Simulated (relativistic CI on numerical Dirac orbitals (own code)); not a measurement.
# Calculated levels, Cf⁷³⁺

Computed by Dirac-Coulomb-Breit CI, orbitals from a KLI potential per configuration, QED by a radiative potential, unscaled Slater integrals (own radial code, finite nucleus).

Configurations in the expansion (outside the closed core [Ne]): 3s²3p⁶3d⁷, 3s²3p⁵3d⁸, 3s²3p⁴3d⁹, 3s3p⁶3d⁸, 3p⁶3d⁹, 3s3p⁵3d⁹, 3s²3p⁶3d⁶4s, 3s²3p⁶3d⁶4p, 3s²3p⁴3d⁸4s, 3s²3p⁶3d⁶4d, 3s²3p⁵3d⁷4s, 3s²3p⁴3d⁸4p, 3s²3p⁶3d⁶4f, 3s²3p⁴3d⁸4d, 3s²3p⁵3d⁷4p, 3s²3p⁶3d⁵4s², 3s3p⁵3d⁸4s, 3s²3p⁵3d⁷4d, 3s²3p⁶3d⁵4s4p, 3s3p⁵3d⁸4p, 3s²3p⁵3d⁷4f, 3s3p⁶3d⁷4s, 3s²3p⁶3d⁶5s, 3s²3p⁶3d⁵4s4d, 3s3p⁵3d⁸4d, 3s²3p⁵3d⁶4s², 3s²3p⁶3d⁶5p, 3p⁶3d⁸4s, 3s²3p⁶3d⁶5d, 3s3p⁶3d⁷4p, 3s²3p⁶3d⁶5f, 3p⁶3d⁸4p, 3s3p⁶3d⁶4s², 3s²3p⁵3d⁷5s. Levels of other configurations are missing.

The lowest level is 3s²3p⁶3d⁷ ⁴F9/2, with 52 % of that term; Hund's rules for 3s²3p⁶3d⁷ give ⁴F with J = 9/2, in agreement.

| No. | Configuration | Term | J | E (10³ cm⁻¹) | % | Landé g | jj configuration (%) |
| --- | --- | --- | --- | --- | --- | --- | --- |
| 1 | 3s²3p⁶3d⁷ | ⁴F | 9/2 | 0.0 | 52 | 1.190 | 3d5/2^3 (100) |
| 2 | 3s²3p⁶3d⁷ | ²P | 3/2 | 160.0 | 49 | 1.188 | 3d5/2^3 (100) |
| 3 | 3s²3p⁶3d⁷ | ²D | 5/2 | 256.7 | 53 | 1.190 | 3d5/2^3 (99) |
| 4 | 3s²3p⁶3d⁷ | ⁴F | 7/2 | 2077.4 | 80 | 1.151 | 3d3/2^3 3d5/2^4 (100) |
| 5 | 3s²3p⁶3d⁷ | ⁴F | 9/2 | 2140.0 | 41 | 1.105 | 3d3/2^3 3d5/2^4 (100) |
| 6 | 3s²3p⁶3d⁷ | ⁴P | 3/2 | 2201.8 | 38 | 1.038 | 3d3/2^3 3d5/2^4 (100) |
| 7 | 3s²3p⁶3d⁷ | ⁴P | 5/2 | 2230.0 | 53 | 1.351 | 3d3/2^3 3d5/2^4 (100) |
| 8 | 3s²3p⁶3d⁷ | ²H | 11/2 | 2231.5 | 100 | 1.069 | 3d3/2^3 3d5/2^4 (100) |
| 9 | 3s²3p⁶3d⁷ | ²P | 1/2 | 2236.6 | 52 | 1.610 | 3d3/2^3 3d5/2^4 (100) |
| 10 | 3s²3p⁶3d⁷ | ²F | 7/2 | 2335.9 | 63 | 1.038 | 3d3/2^3 3d5/2^4 (100) |
| 11 | 3s²3p⁶3d⁷ | ²F | 5/2 | 2378.5 | 56 | 1.019 | 3d3/2^3 3d5/2^4 (100) |
| 12 | 3s²3p⁶3d⁷ | ²D | 3/2 | 2609.2 | 89 | 0.807 | 3d3/2^3 3d5/2^4 (100) |
| 13 | 3s²3p⁶3d⁷ | ⁴F | 5/2 | 4230.1 | 70 | 1.065 | 3d3/2^2 3d5/2^5 (100) |
| 14 | 3s²3p⁶3d⁷ | ⁴P | 3/2 | 4287.4 | 37 | 1.122 | 3d3/2^2 3d5/2^5 (100) |
| 15 | 3s²3p⁶3d⁷ | ²H | 9/2 | 4319.8 | 55 | 0.993 | 3d3/2^2 3d5/2^5 (100) |
| 16 | 3s²3p⁶3d⁷ | ⁴P | 1/2 | 4350.3 | 52 | 1.686 | 3d3/2^2 3d5/2^5 (100) |
| 17 | 3s²3p⁶3d⁷ | ²G | 7/2 | 4350.6 | 48 | 1.014 | 3d3/2^2 3d5/2^5 (100) |
| 18 | 3s²3p⁶3d⁷ | ²D | 5/2 | 4659.2 | 63 | 1.152 | 3d3/2^2 3d5/2^5 (100) |
| 19 | 3s²3p⁵3d⁸ | ⁴G° | 11/2 | 6136.0 | 86 | 1.224 | 3p3/2^3 3d5/2^4 (99) |
| 20 | 3s²3p⁵3d⁸ | ²D° | 5/2 | 6276.4 | 55 | 1.190 | 3p3/2^3 3d5/2^4 (100) |
| 21 | 3s²3p⁵3d⁸ | ²F° | 7/2 | 6293.0 | 52 | 1.218 | 3p3/2^3 3d5/2^4 (100) |
| 22 | 3s²3p⁵3d⁸ | ⁴F° | 9/2 | 6352.6 | 56 | 1.204 | 3p3/2^3 3d5/2^4 (100) |
| 23 | 3s²3p⁶3d⁷ | ²D | 3/2 | 6461.7 | 48 | 0.798 | 3d3/2 3d5/2^6 (100) |
| 24 | 3s²3p⁵3d⁸ | ²P° | 1/2 | 6504.4 | 56 | 1.124 | 3p3/2^3 3d5/2^4 (100) |
| 25 | 3s²3p⁵3d⁸ | ²F° | 7/2 | 6663.7 | 44 | 1.218 | 3p3/2^3 3d5/2^4 (99) |
| 26 | 3s²3p⁵3d⁸ | ²P° | 3/2 | 6682.8 | 60 | 1.256 | 3p3/2^3 3d5/2^4 (100) |
| 27 | 3s²3p⁵3d⁸ | ²D° | 5/2 | 6696.3 | 57 | 1.159 | 3p3/2^3 3d5/2^4 (100) |
| 28 | 3s²3p⁵3d⁸ | ²P° | 3/2 | 6806.7 | 45 | 1.257 | 3p3/2^3 3d5/2^4 (99) |
| 29 | 3s²3p⁵3d⁸ | ⁴G° | 9/2 | 8299.2 | 63 | 1.146 | 3p3/2^3 3d3/2^3 3d5/2^5 (100) |
| 30 | 3s²3p⁵3d⁸ | ⁴F° | 7/2 | 8364.5 | 33 | 1.207 | 3p3/2^3 3d3/2^3 3d5/2^5 (100) |
| 31 | 3s²3p⁵3d⁸ | ⁴P° | 5/2 | 8502.7 | 47 | 1.305 | 3p3/2^3 3d3/2^3 3d5/2^5 (100) |
| 32 | 3s²3p⁵3d⁸ | ²D° | 3/2 | 8509.0 | 44 | 1.020 | 3p3/2^3 3d3/2^3 3d5/2^5 (100) |
| 33 | 3s²3p⁵3d⁸ | ⁴D° | 5/2 | 8511.9 | 49 | 1.152 | 3p3/2^3 3d3/2^3 3d5/2^5 (100) |
| 34 | 3s²3p⁵3d⁸ | ²S° | 1/2 | 8521.3 | 36 | 1.437 | 3p3/2^3 3d3/2^3 3d5/2^5 (100) |
| 35 | 3s²3p⁵3d⁸ | ²H° | 11/2 | 8523.6 | 86 | 1.095 | 3p3/2^3 3d3/2^3 3d5/2^5 (99) |
| 36 | 3s²3p⁵3d⁸ | ²G° | 7/2 | 8580.6 | 48 | 1.037 | 3p3/2^3 3d3/2^3 3d5/2^5 (100) |
| 37 | 3s²3p⁵3d⁸ | ²D° | 5/2 | 8690.8 | 34 | 1.165 | 3p3/2^3 3d3/2^3 3d5/2^5 (99) |
| 38 | 3s²3p⁵3d⁸ | ²G° | 7/2 | 8726.2 | 37 | 1.099 | 3p3/2^3 3d3/2^3 3d5/2^5 (98) |
| 39 | 3s²3p⁵3d⁸ | ⁴S° | 3/2 | 8753.3 | 40 | 1.454 | 3p3/2^3 3d3/2^3 3d5/2^5 (99) |
| 40 | 3s²3p⁵3d⁸ | ²G° | 9/2 | 8761.6 | 65 | 1.074 | 3p3/2^3 3d3/2^3 3d5/2^5 (100) |
| 41 | 3s²3p⁵3d⁸ | ²D° | 3/2 | 8872.7 | 55 | 0.979 | 3p3/2^3 3d3/2^3 3d5/2^5 (99) |
| 42 | 3s²3p⁵3d⁸ | ²F° | 5/2 | 8914.4 | 74 | 0.925 | 3p3/2^3 3d3/2^3 3d5/2^5 (100) |
| 43 | 3s²3p⁵3d⁸ | ²P° | 1/2 | 8934.2 | 66 | 0.641 | 3p3/2^3 3d3/2^3 3d5/2^5 (99) |
| 44 | 3s²3p⁵3d⁸ | ⁴D° | 3/2 | 10619.9 | 29 | 0.929 | 3p3/2^3 3d3/2^2 3d5/2^6 (100) |
| 45 | 3s²3p⁵3d⁸ | ²G° | 7/2 | 10710.7 | 37 | 0.996 | 3p3/2^3 3d3/2^2 3d5/2^6 (99) |
| 46 | 3s²3p⁵3d⁸ | ⁴D° | 1/2 | 10716.2 | 64 | 0.260 | 3p3/2^3 3d3/2^2 3d5/2^6 (99) |
| 47 | 3s²3p⁵3d⁸ | ²D° | 5/2 | 10720.4 | 29 | 0.986 | 3p3/2^3 3d3/2^2 3d5/2^6 (99) |
| 48 | 3s²3p⁵3d⁸ | ²P° | 3/2 | 11020.6 | 47 | 1.264 | 3p3/2^3 3d3/2^2 3d5/2^6 (99) |
| 49 | 3s²3p⁴3d⁹ | ²F | 7/2 | 12673.4 | 50 | 1.235 | 3p3/2^2 3d5/2^5 (100) |
| 50 | 3s²3p⁴3d⁹ | ⁴F | 9/2 | 12694.5 | 68 | 1.240 | 3p3/2^2 3d5/2^5 (100) |
| 51 | 3s²3p⁴3d⁹ | ²P | 1/2 | 12812.4 | 70 | 0.928 | 3p3/2^2 3d5/2^5 (100) |
| 52 | 3s²3p⁴3d⁹ | ²D | 5/2 | 13034.3 | 70 | 1.198 | 3p3/2^2 3d5/2^5 (100) |
| 53 | 3s²3p⁴3d⁹ | ²P | 3/2 | 13118.7 | 47 | 1.192 | 3p3/2^2 3d5/2^5 (99) |
| 54 | 3s²3p⁴3d⁹ | ²D | 5/2 | 13163.8 | 50 | 1.232 | 3p3/2^2 3d5/2^5 (99) |
| 55 | 3s²3p⁴3d⁹ | ⁴P | 3/2 | 14955.5 | 29 | 1.191 | 3p3/2^2 3d3/2^3 3d5/2^6 (100) |
| 56 | 3s²3p⁴3d⁹ | ²F | 7/2 | 15038.6 | 37 | 1.080 | 3p3/2^2 3d3/2^3 3d5/2^6 (100) |
| 57 | 3s²3p⁴3d⁹ | ⁴P | 1/2 | 15056.6 | 57 | 1.921 | 3p3/2^2 3d3/2^3 3d5/2^6 (100) |
| 58 | 3s²3p⁴3d⁹ | ²F | 5/2 | 15064.3 | 35 | 1.088 | 3p3/2^2 3d3/2^3 3d5/2^6 (98) |
| 59 | 3s²3p⁴3d⁹ | ²D | 3/2 | 15303.8 | 71 | 0.797 | 3p3/2^2 3d3/2^3 3d5/2^6 (99) |
| 60 | 3s²3p⁵3d⁸ | ⁴D° | 7/2 | 17110.8 | 45 | 1.247 | 3p1/2 3p3/2^4 3d5/2^4 (100) |
| 61 | 3s²3p⁵3d⁸ | ²G° | 9/2 | 17214.9 | 46 | 1.123 | 3p1/2 3p3/2^4 3d5/2^4 (100) |
| 62 | 3s²3p⁵3d⁸ | ²P° | 3/2 | 17248.8 | 31 | 1.274 | 3p1/2 3p3/2^4 3d5/2^4 (100) |
| 63 | 3s²3p⁵3d⁸ | ²F° | 5/2 | 17305.5 | 39 | 1.062 | 3p1/2 3p3/2^4 3d5/2^4 (100) |
| 64 | 3s²3p⁵3d⁸ | ²P° | 1/2 | 17545.4 | 67 | 0.632 | 3p1/2 3p3/2^4 3d5/2^4 (100) |
| 65 | 3s²3p⁵3d⁸ | ⁴G° | 7/2 | 19018.3 | 47 | 0.997 | 3p1/2 3p3/2^4 3d3/2^3 3d5/2^5 (100) |
| 66 | 3s²3p⁵3d⁸ | ⁴F° | 5/2 | 19031.6 | 25 | 1.042 | 3p1/2 3p3/2^4 3d3/2^3 3d5/2^5 (100) |
| 67 | 3s²3p⁵3d⁸ | ⁴D° | 3/2 | 19098.4 | 40 | 1.133 | 3p1/2 3p3/2^4 3d3/2^3 3d5/2^5 (100) |
| 68 | 3s²3p⁵3d⁸ | ⁴P° | 1/2 | 19135.7 | 50 | 1.766 | 3p1/2 3p3/2^4 3d3/2^3 3d5/2^5 (100) |
| 69 | 3s²3p⁵3d⁸ | ²H° | 9/2 | 19170.4 | 61 | 0.975 | 3p1/2 3p3/2^4 3d3/2^3 3d5/2^5 (100) |
| 70 | 3s²3p⁵3d⁸ | ²D° | 5/2 | 19450.7 | 30 | 1.118 | 3p1/2 3p3/2^4 3d3/2^3 3d5/2^5 (100) |

Energies count from the lowest computed level; ° marks odd parity. Filled j subshells are mostly left out of the jj labels.

The mean weight of the leading LS term, summed over parents, in these 70 levels is 52 %, and that of the leading jj configuration (from the same eigenvectors) 100 %, so jj coupling describes them better and the LS labels are nominal.

At this charge energies of transitions that change n are usually good to better than 1 %, and those within a shell (Δn = 0) to a few per cent.

LS names give the leading component of a level, which can be under half, so a name can repeat, a term be missing and a line seem to break the LS rules.

Time and hardware: the calculation behind this took 9.1 s of wall time on one thread (processor not recorded).
